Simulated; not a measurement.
**One molecule, several partners**

NH₄⁺ beside different partners, each pair relaxed from a docking trial to one local arrangement, named by its closest contact against the van der Waals radii; a more strongly bound one may exist. Pairs that react, share a proton or have a doubtful reference are left out. Counterpoise interaction energies from the frozen fragments; negative means bound. Gas-phase electronic energies, without zero-point energy, by CCSD(T) at an estimated basis limit (MP2 extrapolated from triple and quadruple zeta, plus CCSD(T) − MP2 in triple zeta); the program, def2-TZVPPD and QZVPPD, frozen cores, on PBE0-D4/def2-TZVP structures. Extrapolation: Hartree–Fock as exp(−7.88 √X), correlation as X^−2.97.

```csv
partner,"closest contact, atom of NH₄⁺ first (Å)",interaction energy (kcal/mol)
HCl,H···Cl 2.17,?
C₆H₆ (SMILES c1ccccc1),H···C 2.21,-19.30
CH₄,H···C 2.12,-5.71
HCN,H···N 1.70,-22.57
H₂,H···H 1.93,-2.56
N₂,H···N 1.97,-5.86
```

**Question.** What is the interaction energy with HCl? (To be estimated.)

**Answer.** Computed: -8.60 kcal/mol. It counts from the two fragments frozen as in the pair.

**Question.** Which of these pairs would not bind at these structures without electron correlation? (A judgement: the text doesn't fix the answer.)

**Answer.** The calculation gives: None: Hartree–Fock already binds all of them.

No T1 diagnostic of these runs exceeds 0.015. The restricted Hartree–Fock reference is unstable towards an unrestricted one at one or more of these structures.

For scale, one of the runs: CCSD(T)/def2-TZVPPD, 429 basis functions, launched by `dft run in.yaml --threads 2 --pin off --events-out ev --progress --plain --max-ram 22528MiB --backend cuda --devices 0, --max-vram 18GiB`. Time: 46 s of wall clock on 2 CPU threads of an AMD EPYC 7R13 and a share of one NVIDIA H100; the host was shared. Peak host memory: 2.3 GiB.
